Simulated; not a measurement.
Spin states of diboron tetrachloride, started from a rough parent molecule geometry. Each multiplicity (1, 3) was relaxed separately from this start (or a copy with other small noise):

```xyz
6

Cl    -1.6921    -1.4335     0.6181
B     -0.8617    -0.1061    -0.0818
Cl    -1.7693     1.1235    -0.8977
B      0.8664     0.0944     0.1163
Cl     1.9254    -1.0946    -0.6221
Cl     1.5312     1.4164     0.8672
```

Charge 0. Energies are electronic, without zero-point terms. Runs at multiplicity 5 are not shown (unconverged, doubtful or too high), so this orders the listed states alone. The multiplicity alone is fixed; the spatial state is the one that the search reached.

Which multiplicity is lowest with PBE0/def2-TZVP (unrestricted), and by how much?

Singlet < triplet. The singlet lies lowest; the triplet follows 72.1 kcal/mol above it.

```
state    ΔE (kcal/mol)  <S²>  point group     bonding  Hessian
-------  -------------  ----  -----------  ----------  -------
singlet            0.0  0.00          D2d  same bonds  minimum
triplet           72.1  2.01          D2h  same bonds  minimum
```

- singlet: Distances (Å): Cl1–B2 1.742, B2–Cl3 1.742, B2–B4 1.687, B4–Cl5 1.742, B4–Cl6 1.742; angles (°): Cl1–B2–Cl3 119.6, Cl1–B2–B4 120.2, Cl3–B2–B4 120.2, B2–B4–Cl5 120.2, B2–B4–Cl6 120.2, Cl5–B4–Cl6 119.6.
- triplet: Bonds (Å): Cl1–B2 1.732, B2–Cl3 1.732, B2–B4 1.761, B4–Cl5 1.732, B4–Cl6 1.732; angles (°): Cl1–B2–Cl3 126.4, Cl1–B2–B4 116.8, Cl3–B2–B4 116.8, B2–B4–Cl5 116.8, B2–B4–Cl6 116.8, Cl5–B4–Cl6 126.4.
